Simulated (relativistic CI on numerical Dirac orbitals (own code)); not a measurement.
Radial Dirac CI calculation of Hs¹⁷⁺.

Command:

```sh
python run_levels.py task.json out
```

Input:

```
atom Hs  Z=108  charge=17  electrons=91
nucleus A=269  rms_radius_fm=5.9666
hamiltonian dirac-coulomb  breit=on  qed=off  c_scale=1
orbitals kli  potential=per-configuration
slater_scale 1
correlation none
mixing on
grid step=0.0125 r_max=18
scf mixing=0.4 start=green max_iterations=20 tolerance=1e-05 node_fill=0.05
configurations
  [Rn] 5f5
  [Rn] 5f4 7s
  [Rn] 5f3 7s2
end
```

Output:

```
SCF 1: [Rn] 5f5
 iter      energy (Ha)   residual   last orbital (Ha)
    1    -42372.111652   7.06e+00    -22.01698
    2    -42671.898634   3.05e+00    -16.34851
    3    -42736.075622   3.97e-01    -12.88105
    4    -42736.997187   2.45e-01    -12.95982
    5    -42737.249084   3.32e-02    -12.68255
    6    -42737.248064   6.96e-03    -12.64883
    7    -42737.249224   2.49e-03    -12.64900
    8    -42737.249676   2.77e-05    -12.65069
    9    -42737.249669   1.70e-05    -12.65063
   10    -42737.249672   7.77e-07    -12.65063
SCF 2: [Rn] 5f4 7s
 iter      energy (Ha)   residual   last orbital (Ha)
    1    -42377.408161   6.98e+00    -13.82467
    2    -42667.031169   3.04e+00    -10.87620
    3    -42730.208509   3.75e-01     -9.03621
    4    -42731.010671   2.34e-01     -9.04838
    5    -42731.249534   2.74e-02     -8.90191
    6    -42731.248236   7.94e-03     -8.88501
    7    -42731.249455   2.42e-03     -8.88562
    8    -42731.249857   7.29e-05     -8.88643
    9    -42731.249843   1.49e-05     -8.88639
   10    -42731.249845   1.14e-06     -8.88638
SCF 3: [Rn] 5f3 7s2
 iter      energy (Ha)   residual   last orbital (Ha)
    1    -42382.015126   6.90e+00    -13.82467
    2    -42661.783454   3.02e+00    -10.93424
    3    -42723.993987   3.51e-01     -9.12233
    4    -42724.691003   2.24e-01     -9.14189
    5    -42724.910618   2.19e-02     -9.00880
    6    -42724.909679   7.17e-03     -8.99470
    7    -42724.910668   2.00e-03     -8.99560
    8    -42724.910960   6.75e-05     -8.99628
    9    -42724.910950   1.24e-05     -8.99623
   10    -42724.910951   1.28e-06     -8.99623
orbital energies (Ha): 5p3/2 -27.4689  5d3/2 -22.1518  5d5/2 -21.1961  6s -15.9456  6p1/2 -14.5019  6p3/2 -12.6506  5f5/2 -14.8264  5f7/2 -14.6050
configuration averages (Ha): Dirac-Coulomb, Breit, QED
  5f5                         -42737.249672   68.981195    0.000000
  5f4 7s                      -42731.249845   68.995145    0.000000
  5f3 7s2                     -42724.910951   69.009733    0.000000
levels: no., configuration, term, J, E (cm-1), weight
   1 5f5                    4G*  5/2              0.0  0.36
   2 5f5                    6H*  7/2          30137.5  0.54
   3 5f5                    6H*  5/2          35876.4  0.31
   4 5f5                    6F*  3/2          38565.3  0.41
   5 5f5                    6F*  1/2          43320.3  0.54
   6 5f5                    6H*  9/2          46820.4  0.51
   7 5f5                    2L*  15/2         51213.1  0.25
   8 5f5                    6H*  11/2         54009.0  0.29
   9 5f5                    6F*  7/2          56022.3  0.36
  10 5f5                    4I*  13/2         57360.5  0.24
  11 5f5                    6F*  9/2          65957.2  0.24
  12 5f5                    6F*  5/2          72689.3  0.36
  13 5f5                    4G*  11/2         75755.6  0.28
  14 5f5                    4I*  9/2          79149.7  0.34
lowest total energy -42669.030894 Ha
end: converged
```

Against the reference input this run has: QED terms off, iteration limit 20, SCF tolerance 1e-05. The reference run ends at -42619.390052 Ha with Breit and QED terms.

Run time about 0.43 s of CPU on one thread of Intel Xeon Platinum 8488C (shared host).
